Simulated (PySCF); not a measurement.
Method used: PBE0/pcSseg-1 in PySCF (dipole) on a GFN2-xTB geometry, gas phase. Rigid rotors, one computed conformer each.

Species:
1. `[CH2:1]=[CH:2][P@@:3](=[CH2:4])([CH3:5])[C:6]([CH3:7])([CH3:8])[CH3:9]` with C1–C2–P3–C4 -7°
2. 2,2-dimethylthiirane, `CC1(C)CS1`
3. `[CH2:1]=[CH:2]/[CH:3]=[CH:4]/[C:5]([CH3:6])([CH3:7])[CH3:8]` with C1–C2–C3–C4 180°
4. `[CH3:1][C:2]1=[C:3]([CH3:4])[CH2:5][P:6]([CH3:7])(=[S:8])[CH2:9]1` with C2–C3–C5–P6 -19°, C3–C5–P6–C7 -81°, C5–P6–C9–C2 -24°, C1–C2–C9–P6 -162°

Rotational constants (MHz) and dipole components (D):

```json
{"set": "P", "A": "2098", "B": "752.8", "C": "688.1", "μa": "5.01", "μb": "0.00", "μc": "1.91"}
{"set": "Q", "A": "4162", "B": "941.9", "C": "922.2", "μa": "0.66", "μb": "0.03", "μc": "0.00"}
{"set": "R", "A": "1777", "B": "1089", "C": "996.4", "μa": "1.92", "μb": "1.36", "μc": "1.86"}
{"set": "S", "A": "5573", "B": "3521", "C": "3043", "μa": "1.88", "μb": "0.00", "μc": "1.17"}
```

Q: Match each set to its species.

A: P = 4, Q = 3, R = 1, S = 2.

- 1 (set R): mass 144.1 u, 9 heavy atoms, longest extent 7.0 Å, C1, asymmetric top, Ia, Ib, Ic = 284.3, 463.9, 507.2 u·Å².
- 2 (set S): mass 88.0 u, 5 heavy atoms, longest extent 4.3 Å, Cs, asymmetric top, Ia, Ib, Ic = 90.7, 143.5, 166.1 u·Å².
- 3 (set Q): mass 110.1 u, 8 heavy atoms, longest extent 7.8 Å, Cs, near-prolate asymmetric top, Ia, Ib, Ic = 121.4, 536.6, 548.0 u·Å².
- 4 (set P): mass 160.0 u, 9 heavy atoms, longest extent 6.5 Å, Cs, near-prolate asymmetric top, Ia, Ib, Ic = 240.9, 671.4, 734.5 u·Å².

Point groups hold within 0.08 Å; constants that symmetry makes equal can differ a little in the computed geometry, and forbidden dipole components can keep a residue. No structure here is proved a minimum.

Time and hardware: 4 timed runs behind this (PBE0/pcSseg-1 NMR shielding; inputs of 13 to 26 atoms) needed 11 s to 2 min of wall time each, on one thread of Arm Neoverse V1 (where recorded). Some hosts were shared with other jobs.
